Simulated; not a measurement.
Gas-phase electronic energies from the program, PBE0-D4/def2-TZVP geometries. CCSD(T)/CBS adds triple-zeta CCSD(T) − MP2 to the extrapolated MP2 energy (def2 sets, frozen cores). This one scheme is used for every species. DFT in def2-TZVPP. B3LYP here is the variant with VWN-RPA as its local correlation; programs differ in this. HSE06 is defined as in plane-wave codes. Scalar relativity is left out up to krypton. Each species was taken in one conformer, which may not be the lowest.

`C[N](C)[Zn][F]` + NH₃ → `C[N](C)[Zn][NH2]` + H–F  (ligand exchange at a Zn–F bond)

| level | ΔE (kcal/mol) | difference from CCSD(T)/CBS |
| --- | --- | --- |
| LDA (SPW92) | 9.9 | -3.2 |
| PBE-D4 | 12.7 | -0.4 |
| BLYP-D4 | 14.2 | 1.1 |
| r2SCAN-D4 | 14.0 | 0.9 |
| B97M-V | 15.9 | 2.8 |
| PBE0-D4 | 12.8 | -0.3 |
| B3LYP-D4 | 14.2 | 1.1 |
| r2SCANh-D4 | 13.8 | 0.7 |
| r2SCAN0-D4 | 13.7 | 0.6 |
| HSE06-D4 | 12.8 | -0.3 |
| BHLYP-D4 | 15.0 | 1.9 |
| ωB97X-V | 14.6 | 1.5 |
| ωB97M-V | 13.7 | 0.6 |
| B2PLYP | 14.0 | 0.9 |
| PBE-QIDH | 12.7 | -0.4 |
| PBE | 13.3 | 0.2 |
| BLYP | 15.4 | 2.3 |
| r2SCAN | 14.2 | 1.1 |
| PBE0 | 13.3 | 0.2 |
| B3LYP | 15.1 | 2.0 |
| r2SCAN0 | 13.9 | 0.8 |
| HSE06 | 13.3 | 0.2 |
| BHLYP | 15.8 | 2.7 |
| CAM-B3LYP | 15.0 | 1.9 |
| LC-ωPBE | 14.3 | 1.2 |
| RPA@PBE/def2-TZVPP | 12.6 | -0.5 |
| HF/def2-SVP | 20.2 | 7.1 |
| MP2/def2-SVP | 16.1 | 3.0 |
| CCSD/def2-SVP | 17.4 | 4.3 |
| CCSD(T)/def2-SVP | 16.8 | 3.7 |
| HF/def2-TZVPP | 18.6 | 5.5 |
| MP2/def2-TZVPP | 11.0 | -2.1 |
| SCS-MP2/def2-TZVPP | 12.8 | -0.3 |
| CCSD/def2-TZVPP | 13.2 | 0.1 |
| CCSD(T)/def2-TZVPP | 12.4 | -0.7 |
| HF/def2-QZVPP | 19.5 | 6.4 |
| MP2/def2-QZVPP | 11.7 | -1.4 |
| SCS-MP2/def2-QZVPP | 13.5 | 0.4 |
| HF/CBS(def2) | 19.7 | 6.6 |
| CCSD/CBS(def2) | 13.9 | 0.8 |
| CCSD(T)/CBS | 13.1 | 0 |

Largest T1 diagnostic among the species: 0.015.

At CCSD(T), def2-SVP lies +3.7 kcal/mol from the extrapolated value and def2-TZVPP −0.7 kcal/mol. The D4 term adds −0.9 kcal/mol with B3LYP and −0.5 kcal/mol with PBE0; it sums over pairs of atoms, weighted by their polarisabilities, and B3LYP, whose exchange is more repulsive, gets the larger term.

CCSD(T)/CBS has its own doubt, a few kJ/mol, so smaller differences from it don't rank the levels.

Wall times of runs on species here (2 to 13 atoms): CCSD(T)/def2-SVP single point (2 runs), 0.15 to 0.51 s each on 2 threads; PBE-D4/def2-TZVPP single point (4 runs), 0.2 to 4.9 s each on 2 to 4 threads; LC-wPBE/def2-TZVPP single point (3 runs), 0.75 to 6 s each on 2 to 4 threads; r2SCANh-D4/def2-TZVPP single point (4 runs), 0.45 to 9.5 s each on 2 to 4 threads; B97M-V/def2-TZVPP single point (4 runs), 0.45 to 18 s each on 2 to 4 threads; PBE0-D4/def2-TZVP vibrational analysis (4 runs), 1.2 s to 5.4 min each on 2 to 4 threads. They ran on AMD EPYC 7R13 or Arm Neoverse V1 (where recorded). Some hosts were shared, and the program was a development build.
